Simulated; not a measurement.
The francium ion Fr5+, 82 electrons, occupied as [Hg] 6p2.

Calculated with a radial shooting solver on a logarithmic mesh with Libxc functionals: Dirac Kohn-Sham, LB94 model potential, spin-unpolarised, spherical densities, finite nucleus; open shells fill j = l - 1/2 first; Fermi nuclear charge, rms radius 5.6951 fm.

Energy parts (hartree):
kinetic: 29023.2591
electron-nucleus: -61980.0557
Hartree: 9075.7311
(The LB94 potential has no energy functional, so no total or exchange-correlation energy is given.)

Orbitals (lengths in bohr, moments of r in powers of bohr; r(90%) holds 90 % of the orbital's charge):
orbital,occ.,eigenvalue (hartree),r(90%),<r>,<r^4>,small-component weight
1s1/2,2,-3729.167,0.0272,0.01479,2.613e-07,1.12e-01
2s1/2,2,-684.1275,0.0967,0.06139,0.00003639,2.61e-02
2p1/2,2,-659.5096,0.0841,0.04999,0.00002106,2.63e-02
2p3/2,4,-551.8226,0.0968,0.05956,0.00003666,2.27e-02
3s1/2,2,-170.6945,0.235,0.1596,0.001300,8.88e-03
3p1/2,2,-159.2960,0.227,0.1503,0.001111,8.85e-03
3p3/2,4,-134.8870,0.251,0.1676,0.001664,7.80e-03
3d3/2,4,-116.1393,0.225,0.1450,0.001071,7.70e-03
3d5/2,6,-111.0446,0.232,0.1502,0.001205,7.43e-03
4s1/2,2,-42.99353,0.502,0.3503,0.02759,3.12e-03
4p1/2,2,-37.92810,0.507,0.3495,0.02847,3.04e-03
4p3/2,4,-31.79390,0.556,0.3851,0.04143,2.62e-03
4d3/2,4,-23.51812,0.571,0.3848,0.04527,2.43e-03
4d5/2,6,-22.37323,0.586,0.3958,0.05039,2.33e-03
4f5/2,6,-11.56284,0.614,0.3930,0.06118,1.99e-03
4f7/2,8,-11.27922,0.623,0.3986,0.06459,1.95e-03
5s1/2,2,-10.40252,1.06,0.7467,0.5524,9.54e-04
5p1/2,2,-8.52671,1.12,0.7842,0.6923,8.65e-04
5p3/2,4,-7.17436,1.24,0.8680,1.037,7.20e-04
5d3/2,4,-4.45124,1.47,1.004,2.018,5.38e-04
5d5/2,6,-4.26220,1.52,1.035,2.277,5.07e-04
6s1/2,2,-3.13580,2.32,1.644,12.63,2.33e-04
6p1/2,2,-2.59594,2.57,1.814,18.96,1.93e-04
6p3/2,0,-2.34711,2.81,1.989,27.02,1.64e-04

The highest occupied level is 6p1/2 at -70.639 eV. The density falls to 0.001 e/bohr^3 at r = 3.25 bohr. The electron density at the nucleus is 4.09e+06 e/bohr^3.

The run behind this needed 0.28 s on one thread (processor not recorded).
